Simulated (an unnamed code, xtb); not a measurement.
**CH4ClGaSi: which of two structures lies lower**

Structure a: a singlet given by its coordinates. Structure b: `Cl[SiH2][CH2][Ga]`, a singlet. Both are isolated molecules in the gas phase, relaxed with BLYP-D3(BJ)/def2-SVP; the shapes shown needn't be the lowest conformers.

a (Å):

```xyz
8

C     0.2198   -0.2456   -1.2206
Cl    0.4688    0.8675    1.8488
Ga   -0.2200   -1.7606    2.5470
Si    1.0193   -0.7948    0.4268
H    -0.8859   -0.2409   -1.1467
H     0.5588    0.7668   -1.5198
H     2.5092   -0.5667    0.2715
H     0.5069   -0.9591   -2.0221
```

Close contacts (Å): C1–Si4 1.91, Cl2–Ga3 2.81, Cl2–Si4 2.26, Ga3–Si4 2.64, C1–H5 1.11, C1–H6 1.11, C1–H8 1.11, Si4–H7 1.52.

b (Å):

```xyz
8

C    -0.6297   -1.1042    2.2223
Cl   -2.5542   -1.1605   -0.4932
Ga   -0.1277   -1.5421    4.2169
Si   -2.2418   -1.7202    1.5222
H    -2.2973   -3.2188    1.5640
H    -3.4001   -1.1723    2.3026
H     0.2189   -1.5008    1.6173
H    -0.5912    0.0082    2.1542
```

Estimate which is lower in electronic energy at CCSD(T)/def2-SVP + ΔMP2/def2-TZVPP, and by roughly how much.

The CCSD(T)/def2-SVP + ΔMP2/def2-TZVPP calculation puts structure b lower, by 0.105 eV.

How the difference moves with the method:

```json
{"level": "BLYP-D3(BJ)/def2-SVP", "geometry": "BLYP-D3(BJ)/def2-SVP", "E(b) − E(a) (eV)": "+0.181", "departure from the last row (eV)": "+0.287", "job, with rough time for the two": "optimisation, 26 s"}
{"level": "HF/def2-SVP", "geometry": "BLYP-D3(BJ)/def2-SVP", "E(b) − E(a) (eV)": "−0.183", "departure from the last row (eV)": "−0.078", "job, with rough time for the two": "part of the CCSD(T) run"}
{"level": "MP2/def2-SVP", "geometry": "BLYP-D3(BJ)/def2-SVP", "E(b) − E(a) (eV)": "−0.162", "departure from the last row (eV)": "−0.057", "job, with rough time for the two": "part of the CCSD(T) run"}
{"level": "CCSD(T)/def2-SVP", "geometry": "BLYP-D3(BJ)/def2-SVP", "E(b) − E(a) (eV)": "−0.071", "departure from the last row (eV)": "+0.035", "job, with rough time for the two": "single point"}
{"level": "CCSD(T)/def2-SVP + ΔMP2/def2-TZVPP", "geometry": "BLYP-D3(BJ)/def2-SVP", "E(b) − E(a) (eV)": "−0.105", "departure from the last row (eV)": "", "job, with rough time for the two": "single point, 21 s"}
```

BLYP-D3(BJ)/def2-SVP puts the two in the other order. The largest departure from CCSD(T)/def2-SVP + ΔMP2/def2-TZVPP is that of BLYP-D3(BJ)/def2-SVP, 0.287 eV. Levels run at GFN2-xTB geometries aren't shown. The last row adds to CCSD(T) the change of the MP2 difference between the two basis sets, here −0.035 eV.

With harmonic frequencies from BLYP-D3(BJ)/def2-SVP (ideal gas, rigid rotor, one conformer each, 400 K, 1 atm): on the last row, ΔE + ΔZPE = −0.168 eV. A mode under 50 cm⁻¹ makes harmonic enthalpies and free energies unreliable, so none is given.

The correlated steps freeze 20 core orbitals; the filled d shell of Ga is correlated, in a basis made for valence electrons. Run with the unnamed code; the last row on 2 threads of Arm Neoverse V2 on a shared host.

Run times: inputs of 8 atoms, on 2 threads of Arm Neoverse V2. The machines were shared, so the times are rough. The unnamed code was a development build.
